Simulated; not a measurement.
The numbers below are computed, except where a source is named.
Coulomb parameter of the 5f shell of the fermium ion Fm3+ in the model configuration [Rn] 5f10 7p1, as a second difference U = [E(n + 0.5) + E(n - 0.5) - 2 E(n)] / (0.5)^2 with all orbitals relaxed. "Bare": the charge of the atom changes with n. "Screened": the 7p shell takes up the change at fixed total charge, which measures U(5f,5f) + U(7p,7p) - 2 U(5f,7p). Code: a radial shooting solver on a logarithmic mesh with Libxc functionals. Model: scalar-relativistic Kohn-Sham, PBEsol, spin-unpolarised, spherical densities, point nucleus.

case               configuration  E - E(n) (eV)
start              [Rn] 5f10 7p1          0.000
bare +0.5        [Rn] 5f10.5 7p1        -19.685
bare -0.5         [Rn] 5f9.5 7p1         23.807
screened +0.5  [Rn] 5f10.5 7p0.5        -11.123
screened -0.5   [Rn] 5f9.5 7p1.5         12.710

U(bare) = 16.487 eV, U(screened by 7p) = 6.348 eV, against the Slater integral F0(5f,5f) = 24.082 eV with frozen orbitals.

Run times: 5 timed runs behind this took 0.26 to 0.3 s of wall time each (median 0.28 s), on one thread (processor not recorded).
